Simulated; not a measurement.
Results of a calculation; reference values are marked as such.
Species: Mt I. Configuration: [Rn] 5f14 6d7 7s2 (a chosen configuration; the ground configuration is not known). Code: a radial shooting solver on a logarithmic mesh with Libxc functionals. Model: Dirac Kohn-Sham, BLYP, spin-unpolarised, spherical densities, finite nucleus; open shells fill j = l - 1/2 first; Fermi nuclear charge, rms radius 6.02 fm (estimated from 0.836 A^(1/3) + 0.57 fm).

Unscreened Slater integrals over Kohn-Sham orbitals (hartree). Large and small components are both included. Empty in this configuration: 7p1/2.

\begin{tabular}{lr}
integral & value \\ \hline
F0(6d5/2,6d5/2) & 0.43480 \\
F2(6d5/2,6d5/2) & 0.22303 \\
F4(6d5/2,6d5/2) & 0.14635 \\
F0(6d5/2,6d3/2) & 0.45485 \\
F2(6d5/2,6d3/2) & 0.23358 \\
G2(6d5/2,6d3/2) & 0.23224 \\
G4(6d5/2,6d3/2) & 0.15301 \\
F0(6d5/2,7s1/2) & 0.36787 \\
G2(6d5/2,7s1/2) & 0.14285 \\
F0(6d5/2,6p3/2) & 0.51672 \\
F2(6d5/2,6p3/2) & 0.24311 \\
G1(6d5/2,6p3/2) & 0.27192 \\
G3(6d5/2,6p3/2) & 0.16939 \\
F0(6d5/2,7p1/2) & 0.29534 \\
G3(6d5/2,7p1/2) & 0.067679 \\
F0(6d3/2,6d3/2) & 0.47788 \\
F2(6d3/2,6d3/2) & 0.24809 \\
F0(6d3/2,7s1/2) & 0.37861 \\
G2(6d3/2,7s1/2) & 0.12867 \\
F0(6d3/2,6p3/2) & 0.55141 \\
F2(6d3/2,6p3/2) & 0.27266 \\
G1(6d3/2,6p3/2) & 0.32273 \\
G3(6d3/2,6p3/2) & 0.20087 \\
F0(6d3/2,7p1/2) & 0.30075 \\
G1(6d3/2,7p1/2) & 0.084500 \\
F0(7s1/2,7s1/2) & 0.33182 \\
F0(7s1/2,6p3/2) & 0.40677 \\
G1(7s1/2,6p3/2) & 0.055053 \\
F0(7s1/2,7p1/2) & 0.27761 \\
G1(7s1/2,7p1/2) & 0.17105 \\
F0(6p3/2,6p3/2) & 0.67646 \\
F2(6p3/2,6p3/2) & 0.36987 \\
F0(6p3/2,7p1/2) & 0.31384 \\
G2(6p3/2,7p1/2) & 0.018971 \\
F0(7p1/2,7p1/2) & 0.24395 \\
\end{tabular}

The run behind this took 0.31 s on one thread (processor not recorded).
